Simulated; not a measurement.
Calculated with an electronic-structure code (gas phase, PBE0-D4/def2-TZVP geometries, no zero-point term in ΔE). CCSD(T)/CBS is the MP2 limit (def2-TZVPP, def2-QZVPP) plus CCSD(T) − MP2 in def2-TZVPP, frozen cores. This one scheme is used for every species. For Ga outer-core shells are correlated without core-valence functions, which leaves a few kJ/mol of doubt a bond. Scalar relativity is left out up to krypton. Each species was taken in one conformer, which may not be the lowest.

Reaction (ligand exchange at a Ga–C bond): `C[CH2][Ga]([F])[F]` + HCl → `[F][Ga]([F])[Cl]` + `CC`

```
             species  CCSD(T)/CBS(def2) energy (Eh)
`C[CH2][Ga]([F])[F]`                    -2202.73789
                 HCl                     -460.38127
  `[F][Ga]([F])[Cl]`                    -2583.43598
                `CC`                      -79.71954
```

(1) Work out ΔE.

Largest T1 diagnostic among the species: 0.014.

Results:

(1) ΔE = (-2583.43598) + (-79.71954) − (-2202.73789) − (-460.38127) = -0.03636 Eh = -95.5 kJ/mol.

From PBE to PBE0 (25 % exact exchange), in def2-TZVPP and without D4, ΔE moves by −6.6 kJ/mol. Leaving LDA and LC-ωPBE aside and taking each functional with its dispersion term where it has one, the values, not all of them listed here, spread over 17.3 kJ/mol, from B97M-V to PBE-D4. LDA lies +9.5 kJ/mol from PBE without D4.

Wall times of runs on species here (2 to 10 atoms): PBE-D4/def2-TZVPP single point (4 runs), 0.25 to 2.6 s each; PBE0-D4/def2-TZVP vibrational analysis (4 runs), 1.5 s to 2.6 min each. They ran on 2 to 4 threads of AMD EPYC 7R13 or Arm Neoverse V1 (where recorded). Some hosts were shared, so the times are rough. The program was a development build.
